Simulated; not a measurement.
```yaml
crystal:
  periodic: [false, false, false]
  atoms:
    - {symbol: O, position_ang: [-1.586308, 0.763947, -0.472826]}
    - {symbol: Si, position_ang: [-0.016078, 0.631144, -0.152464]}
    - {symbol: C, position_ang: [0.492574, -0.989044, 0.576877]}
    - {symbol: Se, position_ang: [1.277986, -0.731609, -1.289383]}
    - {symbol: H, position_ang: [-1.878731, 1.390737, -1.055025]}
    - {symbol: H, position_ang: [0.578995, 1.838150, 0.303959]}
    - {symbol: H, position_ang: [-0.155774, -1.788561, 0.677872]}
    - {symbol: H, position_ang: [1.343018, -1.046835, 1.359073]}
basis:
  gaussian: {orbitals: def2-SVP, fitting: {mean_field: cc-pVTZ-jkfit}}
hamiltonian: {xc: {name: HSE06}, dispersion: d3bj}
output: {forces: true}
```

```sh
$ dft run in.yaml --threads 4 --pin off --events-out ev --progress --plain --max-ram 10444MiB
```

It prints (some lines left out):

```
Functional definition: HSE06
606 factors; integrals over basis functions are off by at most 1.3e-1 eV
606 factors; integrals over basis functions are off by at most 1.8e-7 eV
mean field evaluation 1: about -76342.0765 eV, gradient 6.1e1 eV
mean field evaluation 2: about -76327.4851 eV, gradient 9.8e1 eV
mean field evaluation 4: about -76349.5652 eV, gradient 5.0e0 eV
mean field evaluation 8: about -76349.6224 eV, gradient 9.5e-2 eV
mean field -76349.62240130 eV, -2805.7968716152 hartree, gradient 3.9e-5 eV, S^2 0.000000; 0 other end points of the search recorded, 0 dependent functions left out
reference -76349.62243279 eV, -2805.7968727721 hartree; 33, 33 occupied and 65, 65 virtual orbitals, 606 factors
Total energy: -76349.75927051 eV, -2805.8019014656 hartree
Atom 0 at    -1.586308     0.763947    -0.472826 Å, force    -0.273229    -2.282210     2.052587 eV/Å
Atom 1 at    -0.016078     0.631144    -0.152464 Å, force     0.801506    -1.430067     0.435157 eV/Å
Atom 2 at     0.492574    -0.989044     0.576877 Å, force     3.126137     2.171238     0.978698 eV/Å
Atom 3 at     1.277986    -0.731609    -1.289383 Å, force     0.223341    -0.485413    -0.297373 eV/Å
Atom 4 at    -1.878731     1.390737    -1.055025 Å, force    -1.318465     2.584320    -2.428197 eV/Å
Atom 5 at     0.578995     1.838150     0.303959 Å, force     0.468546     1.185726     0.437342 eV/Å
Atom 6 at    -0.155774    -1.788561     0.677872 Å, force    -1.720882    -1.957243    -0.027532 eV/Å
Atom 7 at     1.343018    -1.046835     1.359073 Å, force    -1.306953     0.213648    -1.150682 eV/Å
Dipole moment:    -0.229626     0.389952     0.083094 e Å
```

It took 1.1 s on 4 threads of an Arm Neoverse V1 on a shared host, with 0.24 GiB of host memory at the peak.
